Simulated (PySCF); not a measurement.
Compound: C5H2ClF3.
Numbering: `[CH:1]#[C:2]/[C:3]([Cl:4])=[CH:5]/[C:6]([F:7])([F:8])[F:9]` (hydrogens: H10 on C1; H11 on C5)

The geometry is computed with GFN2-xTB (gas phase).

**Question.** List the bond lengths, angles and torsions at this level.

**Answer.** 
```csv
bond,length (Å)
C1≡C2,1.201
C2–C3,1.411
C3–Cl4,1.725
C3=C5,1.338
C5–C6,1.495
"C6–F7, C6–F8, C6–F9",1.343
C1–H10,1.050
C5–H11,1.078
```

Bonds in one row agree within 0.01 Å and their mean is given. A selection of angles:
```csv
angle,degrees
C1–C2–C3,177.1
C2–C3–Cl4,114.9
C2–C3–C5,122.5
Cl4–C3–C5,122.6
C3–C5–C6,123.6
C5–C6–F7,113.2
C5–C6–F8,111.0
F7–C6–F8,106.3
```

Torsions: C2–C3–C5–C6 180° (antiperiplanar); C3–C5–C6–F7 -61° (synclinal).

The 4 C–C bonds span 1.201 Å (C1≡C2, drawn triple) to 1.495 Å (C5–C6, drawn single), a spread of 0.294 Å. Of the pairs four or more bonds apart, Cl4···F9 is among the closest relative to their van der Waals radii: 3.12 Å, 97 % of the sum of Bondi's values.

Point group: Cs (every atom within 0.08 Å of its image). No frequency check.

Timing: the TDDFT PBE0/def2-SVPD run behind this (11 atoms in its input) needed 47 s on one thread (processor not recorded).
